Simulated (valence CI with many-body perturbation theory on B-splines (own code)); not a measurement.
Values are calculated unless marked as measured or tabulated.
## Sensitivity of CI+MBPT for Fr LXXXIII

Level of theory: configuration interaction combined with many-body perturbation theory (CI+MBPT): three valence electrons over a frozen Dirac-Fock core [He], radial functions for each j: 6 s, 6 p, 5 d, 3 f, 1 g, with the one-electron correlation potential Σ1 (screened to all orders), the two-electron term Σ2, the three-electron term Σ3, Breit, model QED; selected single and double excitations, second order for the rest, scaled by the run's own slope (own B-spline code, finite nucleus).

The last digits are not significant, and no measured levels were compared; by estimate large intervals hold to a few tenths of a per cent, small ones and those within an open d or f shell to about a per cent.

The reference run has the lowest level (2s^2 2p1/2) J=1/2 and an ionisation energy of 27582.4 eV. Its largest variational space holds 3185 state functions.

Levels are named by their leading jj configuration (3d3/2^4 stands for four electrons in 3d with j = 3/2), which in mixed levels can hold well under half, so a name can repeat and another be missing. Letters in brackets count levels of one name in rising energy.

Changed runs:
A. scale of Σ1 1 → 0
B. size limit of the variational space 10000 → 1500
C. lowest core n in screening and Σ2 1 → 3
D. correlating orbitals by l 3 3 3 2 1 → 0 0 0 0 0 (bad on purpose)

Excitation energies of the reference run in × 10³ cm⁻¹, and shifts in cm⁻¹:

| Level | Reference | A | B | D |
| --- | --- | --- | --- | --- |
| (2s 2p1/2^2) J=1/2 | 2938.0 | +3794 | +0.1 | +2220 |
| (2s^2 2p3/2) J=3/2 | 25135 | -2928 | -0.8 | -3862 |
| (2s 2p1/2 2p3/2) J=3/2 [a] | 27223 | +817 | -0.5 | -6993 |
| (2s 2p1/2 2p3/2) J=5/2 | 27571 | +823 | 0 | -4479 |
| (2s 2p1/2 2p3/2) J=1/2 | 28337 | +822 | +0.2 | -948 |
| (2s 2p1/2 2p3/2) J=3/2 [b] | 28342 | +819 | -0.6 | +350 |
| (2p1/2^2 2p3/2) J=3/2 | 31354 | +4536 | -0.4 | +2814 |
| (2s 2p3/2^2) J=5/2 | 52503 | -2181 | -0.3 | -8666 |
| (2s 2p3/2^2) J=1/2 | 53612 | -2193 | +0.1 | -2562 |
| (2s 2p3/2^2) J=3/2 | 53616 | -2184 | -1.3 | -2248 |
| (2p1/2 2p3/2^2) J=3/2 | 55974 | +1637 | -1.2 | -5470 |
| (2p1/2 2p3/2^2) J=5/2 | 56148 | +1638 | +0.2 | -2110 |
| Ionisation energy (eV) | 27582.4 | -0.7 | 0 | -1.6 |

Run C: It gave no result: the setting left no core shell for the response of the core. The program said: "need at least one array to concatenate".

Timing: 5 timed runs behind this (1 unconverged or failed) lasted 1.6 to 5 s of wall time each (median 3.7 s), on one thread of Arm Neoverse V1. The hosts were shared, so the times are rough.
